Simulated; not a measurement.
Cartesian coordinates (Å):
SMILES: O=[Si](O)[SiH2][SiH3]
```xyz
11

O      2.5131    -0.2452    -2.0371
Si     1.7709    -0.1223    -0.7157
O      2.2193     0.8102     0.5478
Si    -0.2544    -1.1189    -0.1154
Si    -1.9053     0.5475    -0.0502
H      3.0335     1.3208     0.4564
H     -0.5540    -2.1599    -1.1227
H     -0.0801    -1.7387     1.2198
H     -1.5474     1.5397     0.9888
H     -1.9728     1.2180    -1.3690
H     -3.2228    -0.0512     0.2673
```
Charge 0, multiplicity 1.

Level of theory: frozen-core CCSD(T)/cc-pVTZ // B3LYP-D3(BJ)/def2-TZVP.

* **HF energy**: -1020.17167 Ha
* **MP2 correlation energy**: -0.84123 Ha

Task: Estimate the CCSD correlation energy, the (T) correction, the total energy and the T1 diagnostic.

Result: 
| Item | Value |
|---|---|
| CCSD correlation energy | -0.88527 Ha |
| (T) correction | -0.03620 Ha |
| CCSD(T) total energy | -1021.09314 Ha |
| T1 diagnostic | 0.017 |
